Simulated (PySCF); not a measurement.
PySCF input for BH₃N, SMILES [NH]B, multiplicity 2, PBE0/def2-TZVPD. Geometry optimised at PBE-D3(BJ)/def2-TZVP. The isomer is the one that the SMILES or the coordinates give; other isomers of the formula were not compared.

```python
import numpy as np
from pyscf import gto, scf, dft, lo
from pyscf.data import radii
from pyscf.prop.polarizability import uks as pol

mol = gto.M(
    atom='''
    B    -0.01422828   -0.68764065    0.00000000
    N     0.05900372    0.63684027    0.00000000
    H     0.96847247   -1.39989623    0.00000000
    H    -1.11040722   -1.22996880    0.00000000
    H    -0.19994990    1.61018641    0.00000000
    ''',
    basis='def2-TZVPD',
    charge=0,
    spin=1,
    max_memory=1600,
    verbose=4,
)
mf = dft.UKS(mol, xc='pbe0').density_fit(auxbasis='def2-universal-jkfit')
mf.grids.level = 3
mf.conv_tol = 1e-10
mf.max_cycle = 100
mf.kernel()
fine, coarse = mf.grids, dft.Grids(mol).set(level=1).build(with_non0tab=True)
for _ in range(3):  # follow internal instabilities
    mf.grids = coarse
    mo, _, stable, _ = mf.stability(return_status=True, nroots=4)
    mf.grids = fine
    if stable:
        break
    mf.kernel(mf.make_rdm1(mo, mf.mo_occ))
mf.analyze()

# [left out here: the lines that compute and print the populations, bond orders and multipoles]
```

Program output:

```
[...]
MO #67  energy= 1.97835455485435   | 1.9813484416813    occ= 0 | 0
MO #68  energy= 2.00503580786603   | 2.00339554816865   occ= 0 | 0
MO #69  energy= 2.06089281706039   | 2.06923663248963   occ= 0 | 0
MO #70  energy= 2.1006292067767    | 2.09850947655725   occ= 0 | 0
MO #71  energy= 2.16312183998499   | 2.1866383161928    occ= 0 | 0
MO #72  energy= 2.26947545619361   | 2.29246866720443   occ= 0 | 0
MO #73  energy= 2.27745348619588   | 2.3082275587197    occ= 0 | 0
MO #74  energy= 2.32464490470194   | 2.33131750681745   occ= 0 | 0
MO #75  energy= 2.39460435328043   | 2.41196899298026   occ= 0 | 0
MO #76  energy= 2.46436620054252   | 2.47567105654395   occ= 0 | 0
MO #77  energy= 2.46514075188355   | 2.51013190841212   occ= 0 | 0
MO #78  energy= 2.76351928987176   | 2.76763079418585   occ= 0 | 0
MO #79  energy= 2.76642964416718   | 2.77891149313365   occ= 0 | 0
MO #80  energy= 2.85728729457007   | 2.87337951788146   occ= 0 | 0
MO #81  energy= 2.88857029660105   | 2.90875747741455   occ= 0 | 0
MO #82  energy= 2.99858198671748   | 3.01099606970543   occ= 0 | 0
MO #83  energy= 3.04518849123419   | 3.0568338907421    occ= 0 | 0
MO #84  energy= 3.12079868212161   | 3.13382198050989   occ= 0 | 0
MO #85  energy= 3.2755542983905    | 3.2890680252494    occ= 0 | 0
MO #86  energy= 3.4416429712144    | 3.45482857387487   occ= 0 | 0
MO #87  energy= 3.87314112451061   | 3.89456641184297   occ= 0 | 0
MO #88  energy= 3.90840044326989   | 3.96651101901838   occ= 0 | 0
MO #89  energy= 3.97085956143945   | 4.01638734089561   occ= 0 | 0
MO #90  energy= 4.25864034227703   | 4.29335979712578   occ= 0 | 0
MO #91  energy= 4.43038029708129   | 4.47123454366103   occ= 0 | 0
MO #92  energy= 4.65357206859552   | 4.7257654861024    occ= 0 | 0
MO #93  energy= 4.69559589650776   | 4.75020755679325   occ= 0 | 0
MO #94  energy= 4.73909080980137   | 4.77419117005261   occ= 0 | 0
MO #95  energy= 4.8877646778523    | 4.89910724680444   occ= 0 | 0
MO #96  energy= 4.88846393473772   | 4.95847538345571   occ= 0 | 0
MO #97  energy= 5.0452061481964    | 5.07974138067884   occ= 0 | 0
MO #98  energy= 5.24135332249255   | 5.27129835493583   occ= 0 | 0
MO #99  energy= 5.9342909082623    | 5.95289843660047   occ= 0 | 0
MO #100 energy= 14.9327933166355   | 14.9316324568505   occ= 0 | 0
MO #101 energy= 32.1517154058386   | 32.170431819067    occ= 0 | 0

To work with the spin densities directly, `use mulliken_meta_spin()` only printing them here.

 ** Mulliken spin pop alpha/beta on meta-lowdin orthogonal AOs **
 ** Mulliken Spin Density (per AO)  **
spin_pop of  0 B 1s       -0.00001
spin_pop of  0 B 2s       -0.02491
spin_pop of  0 B 3s        0.00026
spin_pop of  0 B 4s        0.00000
spin_pop of  0 B 5s        0.00001
spin_pop of  0 B 6s       -0.00000
spin_pop of  0 B 2px      -0.03501
spin_pop of  0 B 2py      -0.02016
spin_pop of  0 B 2pz      -0.04465
spin_pop of  0 B 3px       0.00151
spin_pop of  0 B 3py      -0.00002
spin_pop of  0 B 3pz       0.00006
spin_pop of  0 B 4px       0.00002
spin_pop of  0 B 4py      -0.00000
spin_pop of  0 B 4pz      -0.00001
spin_pop of  0 B 3dxy      0.00173
spin_pop of  0 B 3dyz     -0.00039
spin_pop of  0 B 3dz^2     0.00008
spin_pop of  0 B 3dxz      0.00000
spin_pop of  0 B 3dx2-y2   -0.00007
spin_pop of  0 B 4dxy     -0.00004
spin_pop of  0 B 4dyz     -0.00001
spin_pop of  0 B 4dz^2    -0.00000
spin_pop of  0 B 4dxz     -0.00000
spin_pop of  0 B 4dx2-y2   -0.00000
spin_pop of  0 B 5dxy      0.00088
spin_pop of  0 B 5dyz     -0.00007
spin_pop of  0 B 5dz^2     0.00000
spin_pop of  0 B 5dxz      0.00000
spin_pop of  0 B 5dx2-y2   -0.00000
spin_pop of  0 B 4f-3      0.00004
spin_pop of  0 B 4f-2     -0.00000
spin_pop of  0 B 4f-1      0.00007
spin_pop of  0 B 4f+0      0.00000
spin_pop of  0 B 4f+1     -0.00000
spin_pop of  0 B 4f+2      0.00000
spin_pop of  0 B 4f+3      0.00007
spin_pop of  1 N 1s       -0.00001
spin_pop of  1 N 2s        0.04065
spin_pop of  1 N 3s        0.00015
spin_pop of  1 N 4s       -0.00000
spin_pop of  1 N 5s        0.00002
spin_pop of  1 N 6s        0.00001
spin_pop of  1 N 2px       0.78192
spin_pop of  1 N 2py       0.03069
spin_pop of  1 N 2pz       0.04579
spin_pop of  1 N 3px       0.00406
spin_pop of  1 N 3py       0.00004
spin_pop of  1 N 3pz      -0.00032
spin_pop of  1 N 4px       0.00007
spin_pop of  1 N 4py       0.00004
spin_pop of  1 N 4pz       0.00000
spin_pop of  1 N 3dxy      0.00020
spin_pop of  1 N 3dyz      0.00000
spin_pop of  1 N 3dz^2     0.00069
spin_pop of  1 N 3dxz     -0.00008
spin_pop of  1 N 3dx2-y2   -0.00154
spin_pop of  1 N 4dxy      0.00016
spin_pop of  1 N 4dyz     -0.00002
spin_pop of  1 N 4dz^2    -0.00000
spin_pop of  1 N 4dxz     -0.00001
spin_pop of  1 N 4dx2-y2    0.00006
spin_pop of  1 N 5dxy      0.00024
spin_pop of  1 N 5dyz     -0.00005
spin_pop of  1 N 5dz^2    -0.00000
spin_pop of  1 N 5dxz     -0.00000
spin_pop of  1 N 5dx2-y2    0.00001
spin_pop of  1 N 4f-3     -0.00020
spin_pop of  1 N 4f-2     -0.00001
spin_pop of  1 N 4f-1      0.00007
spin_pop of  1 N 4f+0      0.00009
spin_pop of  1 N 4f+1      0.00006
spin_pop of  1 N 4f+2     -0.00012
spin_pop of  1 N 4f+3      0.00003
spin_pop of  2 H 1s        0.10048
spin_pop of  2 H 2s        0.00025
spin_pop of  2 H 3s        0.00001
spin_pop of  2 H 2px       0.00013
spin_pop of  2 H 2py      -0.00003
spin_pop of  2 H 2pz      -0.00000
spin_pop of  2 H 3px       0.00003
spin_pop of  2 H 3py       0.00030
spin_pop of  2 H 3pz       0.00000
spin_pop of  3 H 1s        0.13479
spin_pop of  3 H 2s        0.00025
spin_pop of  3 H 3s       -0.00000
spin_pop of  3 H 2px       0.00016
spin_pop of  3 H 2py      -0.00010
spin_pop of  3 H 2pz       0.00000
spin_pop of  3 H 3px       0.00009
spin_pop of  3 H 3py       0.00006
spin_pop of  3 H 3pz       0.00001
spin_pop of  4 H 1s       -0.02052
spin_pop of  4 H 2s       -0.00022
spin_pop of  4 H 3s       -0.00001
spin_pop of  4 H 2px       0.00182
spin_pop of  4 H 2py       0.00004
spin_pop of  4 H 2pz      -0.00015
spin_pop of  4 H 3px       0.00065
spin_pop of  4 H 3py      -0.00002
spin_pop of  4 H 3pz      -0.00006
 ** Mulliken Spin Density (per atom)  **
spin density of  0 B =     -0.12063
spin density of  1 N =      0.90266
spin density of  2 H =      0.10117
spin density of  3 H =      0.13526
spin density of  4 H =     -0.01847
 ** Mulliken pop alpha/beta on meta-lowdin orthogonal AOs **
 ** Mulliken pop       alpha | beta **
pop of  0 B 1s        0.99986 | 0.99987
pop of  0 B 2s        0.41421 | 0.43912
pop of  0 B 3s        0.00209 | 0.00183
pop of  0 B 4s        0.00018 | 0.00018
pop of  0 B 5s        0.00026 | 0.00024
pop of  0 B 6s        0.00005 | 0.00005
pop of  0 B 2px       0.47111 | 0.50612
pop of  0 B 2py       0.38624 | 0.40640
pop of  0 B 2pz       0.20445 | 0.24911
pop of  0 B 3px       0.00367 | 0.00216
pop of  0 B 3py       0.00473 | 0.00475
pop of  0 B 3pz       0.00007 | 0.00001
pop of  0 B 4px       0.00004 | 0.00001
pop of  0 B 4py       0.00125 | 0.00125
pop of  0 B 4pz       0.00018 | 0.00019
pop of  0 B 3dxy      0.00185 | 0.00012
pop of  0 B 3dyz      0.00157 | 0.00196
pop of  0 B 3dz^2     0.00062 | 0.00055
pop of  0 B 3dxz      0.00000 | 0.00000
pop of  0 B 3dx2-y2    0.00108 | 0.00115
pop of  0 B 4dxy      0.00001 | 0.00005
pop of  0 B 4dyz      0.00000 | 0.00001
pop of  0 B 4dz^2     0.00006 | 0.00007
pop of  0 B 4dxz      0.00000 | 0.00000
pop of  0 B 4dx2-y2    0.00011 | 0.00011
pop of  0 B 5dxy      0.00092 | 0.00004
pop of  0 B 5dyz      0.00030 | 0.00037
pop of  0 B 5dz^2     0.00009 | 0.00009
pop of  0 B 5dxz      0.00000 | 0.00000
pop of  0 B 5dx2-y2    0.00027 | 0.00027
pop of  0 B 4f-3      0.00027 | 0.00023
pop of  0 B 4f-2      0.00000 | 0.00000
pop of  0 B 4f-1      0.00018 | 0.00011
pop of  0 B 4f+0      0.00003 | 0.00003
pop of  0 B 4f+1      0.00019 | 0.00019
pop of  0 B 4f+2      0.00001 | 0.00001
pop of  0 B 4f+3      0.00013 | 0.00006
pop of  1 N 1s        0.99996 | 0.99997
pop of  1 N 2s        0.67345 | 0.63280
pop of  1 N 3s        0.00164 | 0.00149
pop of  1 N 4s        0.00034 | 0.00034
pop of  1 N 5s        0.00008 | 0.00006
pop of  1 N 6s        0.00009 | 0.00008
pop of  1 N 2px       0.92831 | 0.14640
pop of  1 N 2py       0.66397 | 0.63328
pop of  1 N 2pz       0.78949 | 0.74370
pop of  1 N 3px       0.00432 | 0.00027
pop of  1 N 3py       0.00099 | 0.00095
pop of  1 N 3pz       0.00153 | 0.00185
pop of  1 N 4px       0.00014 | 0.00007
pop of  1 N 4py       0.00030 | 0.00026
pop of  1 N 4pz       0.00000 | 0.00000
pop of  1 N 3dxy      0.00051 | 0.00030
pop of  1 N 3dyz      0.00000 | 0.00000
pop of  1 N 3dz^2     0.00104 | 0.00035
pop of  1 N 3dxz      0.00003 | 0.00011
pop of  1 N 3dx2-y2    0.00090 | 0.00244
pop of  1 N 4dxy      0.00035 | 0.00019
pop of  1 N 4dyz      0.00027 | 0.00029
pop of  1 N 4dz^2     0.00007 | 0.00007
pop of  1 N 4dxz      0.00001 | 0.00002
pop of  1 N 4dx2-y2    0.00022 | 0.00016
pop of  1 N 5dxy      0.00047 | 0.00023
pop of  1 N 5dyz      0.00053 | 0.00059
pop of  1 N 5dz^2     0.00008 | 0.00009
pop of  1 N 5dxz      0.00000 | 0.00000
pop of  1 N 5dx2-y2    0.00019 | 0.00018
pop of  1 N 4f-3      0.00037 | 0.00058
pop of  1 N 4f-2      0.00000 | 0.00001
pop of  1 N 4f-1      0.00039 | 0.00032
pop of  1 N 4f+0      0.00017 | 0.00008
pop of  1 N 4f+1      0.00007 | 0.00001
pop of  1 N 4f+2      0.00008 | 0.00020
pop of  1 N 4f+3      0.00022 | 0.00019
pop of  2 H 1s        0.52772 | 0.42724
pop of  2 H 2s        0.00192 | 0.00167
pop of  2 H 3s        0.00050 | 0.00049
pop of  2 H 2px       0.00046 | 0.00033
pop of  2 H 2py       0.00049 | 0.00052
pop of  2 H 2pz       0.00001 | 0.00001
pop of  2 H 3px       0.00029 | 0.00026
pop of  2 H 3py       0.00079 | 0.00049
pop of  2 H 3pz       0.00003 | 0.00003
pop of  3 H 1s        0.54320 | 0.40841
pop of  3 H 2s        0.00186 | 0.00161
pop of  3 H 3s        0.00046 | 0.00046
pop of  3 H 2px       0.00050 | 0.00035
pop of  3 H 2py       0.00041 | 0.00050
pop of  3 H 2pz       0.00000 | 0.00000
pop of  3 H 3px       0.00027 | 0.00018
pop of  3 H 3py       0.00065 | 0.00059
pop of  3 H 3pz       0.00002 | 0.00002
pop of  4 H 1s        0.34362 | 0.36414
pop of  4 H 2s        0.00319 | 0.00340
pop of  4 H 3s        0.00232 | 0.00233
pop of  4 H 2px       0.00190 | 0.00008
pop of  4 H 2py       0.00049 | 0.00044
pop of  4 H 2pz       0.00108 | 0.00123
pop of  4 H 3px       0.00075 | 0.00011
pop of  4 H 3py       0.00029 | 0.00031
pop of  4 H 3pz       0.00010 | 0.00016
In total             8.00000 | 7.00000
 [note: PySCF takes these on meta-Lowdin orbitals]
 ** Mulliken atomic charges   ( Nelec_alpha | Nelec_beta ) **
charge of  0B =     -0.11280  (     2.49609      2.61672 )
charge of  1N =     -0.23850  (     4.07058      3.16792 )
charge of  2H =      0.03675  (     0.53221      0.43104 )
charge of  3H =      0.04050  (     0.54738      0.41212 )
charge of  4H =      0.27405  (     0.35374      0.37221 )
Dipole moment(X, Y, Z, Debye): -0.33765,  1.28196,  0.00000
Mulliken charges [-0.3133 -0.0221  0.0502  0.047   0.2383] spin [-0.1392  0.9025  0.1086  0.1457 -0.0176]
lowdin charges [-0.3145  0.1947  0.0317  0.04    0.0481] spin [0.145  0.7002 0.0554 0.0775 0.0219]
meta_lowdin charges [-0.1128 -0.2385  0.0368  0.0405  0.274 ] spin [-0.1206  0.9027  0.1012  0.1353 -0.0185]
bond order B1-N2: Mayer 2.042, Wiberg (Lowdin) 2.351
bond order B1-H3: Mayer 0.871, Wiberg (Lowdin) 0.836
bond order N2-H3: Mayer 0.104, Wiberg (Lowdin) 0.274
bond order B1-H4: Mayer 0.847, Wiberg (Lowdin) 0.818
bond order N2-H4: Mayer 0.119, Wiberg (Lowdin) 0.284
bond order H3-H4: Mayer -0.010, Wiberg (Lowdin) 0.138
bond order B1-H5: Mayer 0.008, Wiberg (Lowdin) 0.244
bond order N2-H5: Mayer 0.957, Wiberg (Lowdin) 1.105
dipole / D [-0.3376  1.282   0.    ] traceless quadrupole (Buckingham) / D A [[-1.5804 -0.9139 -0.    ]
 [-0.9139  3.4688 -0.    ]
 [-0.     -0.     -1.8884]]
ESP charges [ 0.0489 -0.4134  0.013  -0.0044  0.3559]
Isotropic polarizability 26.9965356582
Polarizability anisotropy 13.9003989024
```

The calculation finished and met its thresholds.
